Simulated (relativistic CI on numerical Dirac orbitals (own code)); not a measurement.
## One change at a time: Mc⁸³⁺

Base calculation: Dirac-Coulomb-Breit CI, orbitals from a KLI potential per configuration, model QED, unscaled Slater integrals.

CI space (outside the closed core [Ar] 3d10): 4s²4p², 4s²4p4d, 4s4p³, 4s²4d², 4s²4p4f, 4p⁴, 4s4p²4d, 4s²4f², 4s4p²4f, 4s²4d4f, 4p²4d², 4s4p4d², 4p²4f², 4p³4d, 4s4p4d4f, 4p³4f, 4s²4d5s, 4s²4p5s, 4s4p4f², 4s²4f5s, 4s²4p5p, 4p²4d4f, 4s4p4d5s, 4p³5s, 4s²4p5d, 4s4p²5s, 4s4p4f5s, 4s²4p5f, 4s²4p5g, 4s²5s², 4s4p²5p, 4p²4d5s, 4s²4p6s, 4p²4f5s, 4s4p²5d, 4s²4p6p. Levels of other configurations are missing.

Variants: (1) QED terms removed; (2) one mean potential for all configurations. Shifts of the energy above 4s²4p² ³P0, in eV, for the lowest level and the first level of each name with at least 55 % of one term (blank where a level changes its place among those of its configuration and J or its character, or is not in the variant):

| Level | Base | Δ(1) | Δ(2) |
| --- | --- | --- | --- |
| 4s²4p² ³P0 | 0.00 | 0.00 | 0.00 |
| 4s²4p² ³P1 | 1114.92 | +0.31 | -0.01 |
| 4s²4p² ¹D2 | 1121.87 | +0.31 | -0.01 |
| 4s²4p4d ³F°2 | 1421.34 | +2.60 | -0.39 |
| 4s²4p4f ³G3 | 1954.53 | +2.81 | -0.94 |
| 4s²4p² ³P2 | 2243.89 | +0.67 | -0.03 |
| 4s²4p² ¹S0 | 2260.68 | +0.68 | -0.03 |
| 4s4p³ ³D°3 | 2454.66 | +7.03 | -0.07 |
| 4s4p³ ³P°0 | 2463.29 | +6.89 | -0.08 |
| 4s4p³ ¹D°2 | 2480.94 | +6.80 | -0.09 |
| 4s²4p4d ³P°0 | 2571.80 | +3.17 | -0.39 |
| 4p⁴ ³P2 | 2698.09 | +12.84 | -0.23 |
| 4s4p²4d ⁵D0 | 2738.75 | +9.85 | -0.43 |
| 4s²4p4d ³F°4 | 2741.81 | +2.65 | -0.40 |
| 4s²4p4d ³D°3 | 2773.61 | +2.69 | -0.40 |
| 4s4p²4d ³F2 | 2774.65 | +9.25 | -0.47 |
| 4s²4p4d ¹P°1 | 2780.47 | +2.68 | -0.40 |
| 4s4p²4d ³P0 | 2816.31 | +9.25 | -0.48 |
| 4s²4d² ³F2 | 2893.24 | +5.61 | -0.71 |
| 4s²4d² ³P0 | 2911.56 | +5.61 | -0.70 |
| 4s4p²4d ³G5 | 2948.82 | +9.01 | -0.46 |

At this charge energies of transitions that change n are usually good to better than 1 %, and those within a shell (Δn = 0) to a few per cent.

Ionisation energy from the two ground configurations alone: base 8302.13 eV; QED terms removed 8304.6 eV.

LS names give the leading component of a level, which can be under half, so a name can repeat, a term be missing and a line seem to break the LS rules.

Timing: 3 timed runs behind this needed 1.3 to 2.4 s of wall time each, on one thread (processor not recorded).
